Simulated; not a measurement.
Reactions of CH9NSi2 (`C[SiH2]N[SiH3]`).

Isolated molecules relaxed with PBE0-D4/def2-TZVP; ΔE leaves out vibrations. CCSD(T)/CBS is the MP2 limit (def2-TZVPP, def2-QZVPP) plus CCSD(T) − MP2 in def2-TZVPP, frozen cores. This one scheme is used for every species. Functionals use def2-TZVPP. B3LYP here is the variant with VWN-RPA as its local correlation; programs differ in this. Elements past krypton have def2 core potentials. For Br, Ga, Ge, Mg, Sb outer-core shells are correlated without core-valence functions, which leaves a few kJ/mol of doubt a bond. Scalar relativity is left out up to krypton. Each species was taken in one conformer, which may not be the lowest.

```csv
reaction,B3LYP-D4 (kcal/mol)
`C[SiH2]N[SiH3]` + `C[S][Mg][OH]` → `C[S][Mg][O][SiH3]` + `C[SiH2]N`,-15.3
`C[SiH2]N[SiH3]` + `NC(=O)C(O)O` → `C[SiH2]C(N)=O` + `OC(O)N[SiH3]`,23.4
`C[SiH2]N[SiH3]` + `[OH][GaH][Br]` → `[SiH3][O][GaH][Br]` + `C[SiH2]N`,-10.3
`C[SiH2]N[SiH3]` + `C[NH][AlH2]` → `C[SiH2][N](C)[AlH2]` + `N[SiH3]`,2.0
`C[SiH2]N[SiH3]` + `[CH3][GeH2][F]` → `[CH3][GeH]([F])[SiH3]` + `C[SiH2]N`,9.9
`C[SiH2]N[SiH3]` + `OB(O)O` → `C[SiH2]OB(O)O` + `N[SiH3]`,-9.3
`C[SiH2]N[SiH3]` + `SC[NH][GeH3]` → `C[SiH2][NH][GeH3]` + `[SiH3]NCS`,1.8
`C[SiH2]N[SiH3]` + `[CH3][AlH2]` → `C[SiH2][CH2][AlH2]` + `N[SiH3]`,12.2
`C[SiH2]N[SiH3]` + `[NH2][SbH][OH]` → `[OH][SbH][NH][SiH3]` + `C[SiH2]N`,-1.2
`C[SiH2]N[SiH3]` + H₂O → `O[SiH2]N[SiH3]` + CH₄,-27.2
```

(1) Give the CCSD(T)/CBS values in the same order. (An estimate is asked.)

Largest T1 diagnostic: 0.015, for `C[SiH2]C(N)=O`.

## Answers

(1) The program gave: -15.9, 24.4, -10.0, 1.5, 10.6, -8.9, 2.0, 11.6, -1.4, -25.9 kcal/mol.

Wall-clock times of runs on species here (3 to 15 atoms): PBE0-D4/def2-TZVPP single point (26 runs), 0.2 to 6 s each on 2 to 4 threads, plus one NVIDIA H100 GPU for one of the runs; PBE0-D4/def2-TZVP vibrational analysis (17 runs), 0.8 s to 2.9 min each on 2 to 4 threads, plus one NVIDIA H100 GPU for one of the runs. They ran on various AMD EPYC, Arm Neoverse and Intel Xeon processors (where recorded). Some hosts and some GPUs were shared, and the program was a development build.
